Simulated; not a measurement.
`C[NH][Ti]([F])([F])[Cl]` + NH₃ → `[NH2][Ti]([F])([F])[Cl]` + CH₃NH₂  (ligand exchange at a Ti–N bond)

Isolated molecules relaxed with PBE0-D4/def2-TZVP; ΔE leaves out vibrations. CCSD(T)/CBS is the MP2 limit (def2-TZVPP, def2-QZVPP) plus CCSD(T) − MP2 in def2-TZVPP, frozen cores. This one scheme is used for every species. Functionals use def2-TZVPP. B3LYP here is the variant with VWN-RPA as its local correlation; programs differ in this. For Ti outer-core shells are correlated without core-valence functions, which leaves a few kJ/mol of doubt a bond. Scalar relativity is left out up to krypton. Each species was taken in one conformer, which may not be the lowest.

CCSD(T)/CBS gives +20.1 kJ/mol.

(1) Another level gave +13.0 kJ/mol. Which?
A. BLYP/def2-TZVPP
B. HF/def2-TZVPP
C. B3LYP-D4/def2-TZVPP
D. MP2/def2-TZVPP

Largest T1 diagnostic among the species: 0.024, so the coupled-cluster value is less sure than usual.

Answers

(1) A. BLYP 13.0, MP2/def2-TZVPP 22.8, B3LYP-D4 17.0, HF/def2-TZVPP 4.5 kJ/mol.

The D4 term adds +4.8 kJ/mol with B3LYP and +2.9 kJ/mol with PBE0; it sums over pairs of atoms, weighted by their polarisabilities, and B3LYP, whose exchange is more repulsive, gets the larger term. Leaving LDA and LC-ωPBE aside and taking each functional with its dispersion term where it has one, the values, not all of them listed here, spread over 5.3 kJ/mol, from ωB97X-V to BLYP-D4.

CCSD(T)/CBS has its own doubt, a few kJ/mol and more with outer-core shells, so smaller differences from it don't rank the levels.

Wall-clock times of runs on species here (4 to 10 atoms): BLYP-D4/def2-TZVPP single point (4 runs), 0.46 to 8.5 s each on 2 to 4 threads, plus one NVIDIA H100 GPU for one of the runs; PBE0-D4/def2-TZVP vibrational analysis (4 runs), 7.5 s to 2.1 min each on 2 to 4 threads, plus one NVIDIA H100 GPU for one of the runs. They ran on AMD EPYC 7R13 or Arm Neoverse V1 (where recorded). Some hosts and some GPUs were shared, so the times are rough. The program was a development build.
